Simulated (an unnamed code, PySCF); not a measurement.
In(Cl)3(NH3) (Cl3H3InN), SMILES N.[Cl][In]([Cl])[Cl] (of its parts, which are bonded in the computed structure), neutral, multiplicity 1.

The structure is a stationary point at B3LYP-D3(BJ)/def2-SVP. The structure was generated by enumeration; whether it is a known compound was not checked. The def2 effective core potentials stand for the cores of In; spin–orbit coupling is left out.

Vertical ionisation energy (IE) and electron affinity (EA) in eV. Rows of orbital energies are one-electron estimates. Where ΔSCF, EOM or ADC give a negative EA the extra electron is unbound and the value depends on the basis.

| level | IE | EA |
|---|---|---|
| −ε(HOMO), −ε(LUMO), HF/def2-TZVP (PySCF) | 12.05 | -1.49 |
| −ε(HOMO), −ε(LUMO), PBE/def2-TZVP (PySCF) | 7.28 | 2.88 |
| ΔSCF, PBE0/def2-SVPD (unnamed code), final states of multiplicity 2 and 2 | (withheld) | (withheld) |
| ΔSCF, PBE/def2-SVPD (unnamed code), final states of multiplicity 2 and 2 | 10.04 | 0.86 |

Task: Fill in the missing entries. (The exact figures need the calculation; the answer reports its results.)

Result: 
- ΔSCF, PBE0/def2-SVPD (unnamed code), final states of multiplicity 2 and 2, IE: 10.68
- ΔSCF, PBE0/def2-SVPD (unnamed code), final states of multiplicity 2 and 2, EA: 0.69

Task: What vertical singlet–triplet gap does ΔSCF give with PBE0/def2-SVPD (unnamed code) and with PBE/def2-SVPD (unnamed code)? (An estimate is asked for; the answer gives what the named calculation found.)

Result: 5.10 and 4.39 eV (triplet above singlet where positive).
